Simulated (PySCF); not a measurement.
In(H2S)Et3: computed shieldings and shifts

In(H2S)Et3, C6H17InS, point group C1.

Bonds: In1-S2, In1-C5, In1-C12, In1-C19, C5-C6, C12-C13, C19-C20. S2 carries H3, H4; C5 carries H7, H8; C6 carries H9, H10, H11; C12 carries H14, H15; C13 carries H16, H17, H18; C19 carries H21, H22; C20 carries H23, H24, H25.

GIAO calculations in PySCF 2.14.0 with density-fitted response routines on the PBE0-D3(BJ)/def2-SVP structure: isolated species, scalar relativity only through the core potential, equivalent atoms averaged; basis pcSseg-1 (def2-TZVP on In).

(1) Give the isotropic shieldings (ppm) with PBE0, wB97X-D.

(2) And the chemical shifts, against references computed in the same way?

(3) Which part of the shielding of S2 depends on the functional?

## Answers

(1) 
```csv
atoms,environment,PBE0,wB97X-D
S2,"sulfur bonded to In, 2 H",683,679
C6/C13/C20,"carbon bonded to C, 3 H",170.1,170.5
C5/C12/C19,"carbon bonded to C, In, 2 H",179.0,181.0
H3/H4,hydrogen on a sulfur bonded to In,29.72,29.83
H9/H10/H11/H16/H17/H18/H23/H24/H25,hydrogen on a carbon bonded to C,30.09,30.24
H7/H8/H14/H15/H21/H22,"hydrogen on a carbon bonded to C, In",30.80,30.99
HOMO–LUMO gap (eV),–,5.98,9.42
```

(2) 
```json
{"atoms": "S2", "nucleus, reference": "$^{33}$S, CS2", "PBE0": "-188", "wB97X-D": "-186"}
{"atoms": "C6/C13/C20", "nucleus, reference": "$^{13}$C, TMS", "PBE0": "14.3", "wB97X-D": "14.1"}
{"atoms": "C5/C12/C19", "nucleus, reference": "$^{13}$C, TMS", "PBE0": "5.4", "wB97X-D": "3.5"}
{"atoms": "H3/H4", "nucleus, reference": "$^{1}$H, TMS", "PBE0": "1.55", "wB97X-D": "1.55"}
{"atoms": "H9/H10/H11/H16/H17/H18/H23/H24/H25", "nucleus, reference": "$^{1}$H, TMS", "PBE0": "1.18", "wB97X-D": "1.14"}
{"atoms": "H7/H8/H14/H15/H21/H22", "nucleus, reference": "$^{1}$H, TMS", "PBE0": "0.47", "wB97X-D": "0.39"}
```

(3) Diamagnetic: PBE0 1060, wB97X-D 1060 ppm; paramagnetic: PBE0 -376, wB97X-D -380 ppm. The diamagnetic part, set mainly by inner electrons, hardly moves; the paramagnetic part goes with low-lying magnetically allowed excitations and carries the spread.

In is described by an effective core potential, so it has no shielding of its own here; spin–orbit effects on the atoms bonded to it, which can be large, are absent, and the values of these neighbours are rough.

Wall time of the runs with 25 atoms in the input: PBE0/pcSseg-1 In:def2-TZVP NMR shielding, 3.2 min; wB97X-D/pcSseg-1 In:def2-TZVP NMR shielding, 3.4 min. They ran on one thread of AMD EPYC. This isn't a like-for-like benchmark. The hosts were shared, so the times are rough.
